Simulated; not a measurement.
Coupled-cluster diagnostics for closo-1,2-C2B6 (C2H8B6).

Geometry of the singlet (PBE-D4/def2-SVP):

| atom | x (Å) | y (Å) | z (Å) |
| --- | --- | --- | --- |
| C1 | -0.877 | -0.941 | -0.510 |
| C2 | 0.501 | -1.272 | -0.208 |
| B3 | 0.430 | 1.470 | -0.349 |
| B4 | -0.003 | 1.051 | 1.168 |
| B5 | 0.296 | 0.050 | -1.297 |
| B6 | -0.392 | -0.616 | 1.113 |
| B7 | -1.151 | 0.590 | -0.166 |
| B8 | 1.253 | 0.011 | 0.361 |
| H9 | -1.589 | -1.668 | -0.915 |
| H10 | 0.921 | -2.273 | -0.365 |
| H11 | 0.786 | 2.529 | -0.807 |
| H12 | -0.068 | 1.703 | 2.181 |
| H13 | 0.506 | -0.146 | -2.468 |
| H14 | -0.764 | -1.374 | 1.975 |
| H15 | -2.267 | 1.007 | -0.369 |
| H16 | 2.417 | -0.121 | 0.657 |

Correlated methods freeze 8 core orbitals.

(1) Estimate the CCSD(T) correlation energy, the shares of MP2 and (T), T1 and the reference's ⟨S²⟩ for: charge 0, singlet, own geometry in def2-SVP; charge 1, doublet, vertical in def2-SVP; and the rough time on 4 threads of Intel Xeon on a shared host.

## Answers

(1) 
```json
{"state": "charge 0, singlet, own geometry", "basis": "def2-SVP", "correlation (eV)": "-25.354", "MP2 share (%)": "90.5", "(T) share (%)": "4.6", "T1": "0.010", "⟨S²⟩ (pure)": "0.00 (0.00)", "wall time": "51 s"}
{"state": "charge 1, doublet, vertical", "basis": "def2-SVP", "correlation (eV)": "-24.682", "MP2 share (%)": "89.9", "(T) share (%)": "4.7", "T1": "0.014", "⟨S²⟩ (pure)": "0.77 (0.75)", "wall time": "3.1 min"}
```
Customary marks for T1 are 0.02 (closed shells), 0.045 (open shells) and about 0.05 (3d metals). T1 stays under 0.02 throughout.
